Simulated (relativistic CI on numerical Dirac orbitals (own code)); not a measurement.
# Md¹⁰⁺: sensitivity of the levels to the model

Base calculation: Dirac-Coulomb-Breit CI, separate exchange-only KLI orbitals for each configuration, model QED (radiative potential, 1s self-energy scaled to tabulated hydrogen-like ionisation energies), unscaled Slater integrals.

Configurations in the expansion (outside the closed core [Xe] 4f14 5d10 6p6): 5f5 6s2, 5f7, 5f6 6s, 5f4 6s2 7s, 5f4 6s2 7p, 5f3 6s2 7s2, 5f4 6s2 8s, 5f3 6s2 7s 7p, 5f5 7s2. Levels of other configurations are missing.

Variants: (1) P86 correlation estimate; (2) Breit term removed; (3) one mean potential for all configurations. Shifts of the energy above 5f5 6s2 6H°_5/2, in cm⁻¹, for the lowest level and the first level of each name with at least 55 % of one term (blank where a level changes its place among those of its configuration and J or its character, or is not in the variant):

| Level | Base | Δ(1) | Δ(2) | Δ(3) |
| --- | --- | --- | --- | --- |
| 5f5 6s2 6H°_5/2 | 0.0 | 0.0 | 0.0 | 0.0 |
| 5f5 6s2 6H°_7/2 | 11924.9 | -0.2 | +690.3 | +303.5 |
| 5f5 6s2 6H°_9/2 | 20875.0 | -0.2 | +1074.1 | +427.7 |
| 5f5 6s2 6F°_1/2 | 21258.7 | -0.1 | +750.8 | +286.7 |
| 5f5 6s2 6H°_11/2 | 26997.4 | -0.2 | +1192.3 | +414.2 |
| 5f5 6s2 4F°_3/2 | 42096.8 | +0.4 | +1224.0 | +408.5 |
| 5f5 6s2 2P°_1/2 | 48912.9 | +0.6 | +998.0 | +232.4 |
| 5f5 6s2 4M°_17/2 | 49063.2 | -0.2 | +1616.3 | +372.5 |
| 5f5 6s2 4K°_13/2 | 58882.3 | 0.0 | +1610.4 | +375.6 |
| 5f5 6s2 4P°_1/2 | 75146.4 | +0.5 | +1838.9 | +542.2 |
| 5f5 6s2 4K°_15/2 | 75175.4 | -0.1 | +2281.5 | +623.3 |

At this charge energies of transitions that change n are usually good to better than 1 %, and those within a shell (Δn = 0) to a few per cent. Terms inside the open d or f shell come out 10 to 20 % too wide with unscaled integrals. Levels and lines within the n = 5 or 6 shells can be off by up to 10 % or somewhat more, and those that change n by about 2 %, since core polarisation is missing.

Ionisation energy from the two ground configurations alone: base 187.708 eV; P86 correlation estimate 189.545 eV; Breit term removed 187.579 eV. The NIST ASD value (theoretical) is 187 eV.

LS names give the leading component of a level, which can be under half, so a name can repeat, a term be missing and a line seem to break the LS rules.

Run times: 4 timed runs behind this took 1.2 to 2.1 s of wall time each, on one thread (processor not recorded).
